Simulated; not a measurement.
`[SiH3][O][GaH][SH]` + `C[SiH](O)CF` → `F[CH2][GaH][SH]` + `C[SiH](O)O[SiH3]`  (redistribution)

Isolated molecules relaxed with PBE0-D4/def2-TZVP; ΔE leaves out vibrations. CCSD(T)/CBS adds triple-zeta CCSD(T) − MP2 to the extrapolated MP2 energy (def2 sets, frozen cores). Functionals use def2-TZVPP. B3LYP here is the variant with VWN-RPA as its local correlation; programs differ in this. For Ga outer-core shells are correlated without core-valence functions, which leaves a few kJ/mol of doubt a bond. Scalar relativity is left out up to krypton. Each species was taken in one conformer, which may not be the lowest.

**Question.** Is it downhill or uphill in electronic energy at CCSD(T)/CBS, and by how much? (An estimate is asked.)

**Answer.** The calculation gave: Downhill: ΔE = -0.48 eV.

**Question.** What do these levels give: PBE0-D4, B3LYP-D4, ωB97M-V, B3LYP, HF/CBS(def2), MP2/CBS(def2)? (Best estimate.)

**Answer.** The calculation gave: PBE0-D4 -0.46, B3LYP-D4 -0.48, ωB97M-V -0.48, B3LYP -0.48, HF/CBS(def2) -0.48, MP2/CBS(def2) -0.48 eV.

Largest T1 diagnostic among the species: 0.014.

In def2-TZVPP, CCSD(T) changes the Hartree–Fock value by +0.04 eV (the triples alone add +0.02 eV) and MP2 changes it by +0.04 eV.

Wall times of runs on species here: PBE0-D4/def2-TZVP vibrational analysis (2 runs), 61 s to 2.9 min each. They ran on 2 to 4 threads of AMD EPYC 7R13 or Intel Xeon Platinum 8259CL, plus one NVIDIA H100 GPU for one of the runs. Shared hosts and GPUs; development build.
